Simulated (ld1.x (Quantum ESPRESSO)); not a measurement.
Building the TM semilocal potential for francium (Fr) (LDA (PZ), scalar-relativistic).

| Item | Value |
| --- | --- |
| Element | Fr |
| Generator | ld1.x (Quantum ESPRESSO) 7.5 |
| Type | norm-conserving Troullier–Martins (semilocal form) |
| Functional | LDA (PZ) |
| Relativity | scalar-relativistic |
| Frozen core | [Rn] |
| Valence charge | 1 |
| Reference configuration | 6d0.5 7s0.5 7p0 |
| Partial waves | 7s (bound): rc 4.20 bohr; 6d (bound): rc 4.20 bohr; 5f channel at 0.05 Ry: rc 4.10 bohr; 7p (bound, empty): rc 3.75 bohr |
| Local potential | the p channel |
| Core correction | a·sin(br)/r model core, default radius (core density twice the valence density) |

Poles of the logarithmic derivatives, all-electron (AE) and pseudo (PS). s: poles at 0.6, 3.8 (AE) and 0.6, 2.3, 4.7 (PS) Ry. p: poles at -0.9, 1.4, 4.9 (AE) and 2.5 (PS) Ry. d: poles at 0.4, 2.8 (AE) and 0.4, 2.6 (PS) Ry. f: poles at 0.7, 2.1, 4.9 (AE) and 0.8, 3.0 (PS) Ry. Test radius 4.55 bohr.

* Cutoffs needed: 6 Ry and 6 Ry (the cutoffs (Ry, on a coarse ladder) from which the occupation-weighted sum of valence levels, in a spherical-Bessel basis at the reference potential, stays within 10 and 1 mRy of its value at 400 Ry)
* Ghost test: no extra level below or beside the all-electron valence levels (s, d, f, p tested); the semilocal form is local in each channel, so this says nothing of the separable form that plane-wave codes build from it (spherical-Bessel basis up to 400 Ry, 20 bohr box)
* Configuration tests: 1 of 6 tests not solved or not reliable; not counted: 6d0 7s0 7p1 (solver errors, printed error -2.5 eV)

Time and hardware: the run behind this took 1.9 s on one thread (processor not recorded).
